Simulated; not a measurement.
The numbers below are computed, except where a source is named.
The palladium ion Pd3+, 43 electrons, occupied as [Ar] 3d10 4s2 4p5.5 4d7 5d0.5 (fractional occupations, a model configuration).

Level of theory: scalar-relativistic Kohn-Sham, r2SCAN, spin-polarised, spherical densities, finite nucleus; open shells are filled with parallel spins first (spin-orbit coupling, left out, can overturn this in heavy ions); meta-GGA in the generalised Kohn-Sham scheme; Fermi nuclear charge, rms radius 4.5318 fm (a radial shooting solver on a logarithmic mesh with Libxc functionals).

Energy parts (hartree):
| part | energy |
|---|---|
| total | -5042.76020 |
| kinetic | 5230.87835 |
| electron-nucleus | -12112.71472 |
| Hartree | 1981.91852 |
| exchange-correlation | -142.84236 |

Orbitals (lengths in bohr, moments of r in powers of bohr):
orbital  occ.  eigenvalue (hartree)      <r^4>
1s up       1             -891.6416  4.893e-06
1s down     1             -891.6355  4.893e-06
2s up       1             -132.2138  0.0008753
2s down     1             -132.1787  0.0008749
2p up       3             -118.6164  0.0006285
2p down     3             -118.5869  0.0006282
3s up       1             -25.48965    0.04122
3s down     1             -25.47759    0.04116
3p up       3             -20.98539    0.04448
3p down     3             -20.96840    0.04436
3d up       5             -13.85356    0.04388
3d down     5             -13.82242    0.04365
4s up       1              -4.98567      1.463
4s down     1              -4.83335      1.464
4p up       3              -3.67454      2.143
4p down   2.5              -3.51980      2.169
4d up       5              -1.75883      5.998
4d down     2              -1.61288      6.564
4f up       0              -0.41292      516.0
5s up       0              -1.20451      55.25
5s down     0              -1.13083      57.85
5p up       0              -0.91514      106.9
5p down     0              -0.85159      109.3
5d up     0.5              -0.56316      388.3

The highest occupied level is 5d up at -15.324 eV. The configuration is held as typed, so some empty levels lie below it. Summed over all electrons, <r^2> = 32.88 bohr^2, which gives a Langevin (diamagnetic) susceptibility term of -26 x 10^-6 cm^3/mol. The density falls to 0.001 e/bohr^3 at r = 3.79 bohr.

The run behind this took 0.19 s of wall time on one thread (processor not recorded).
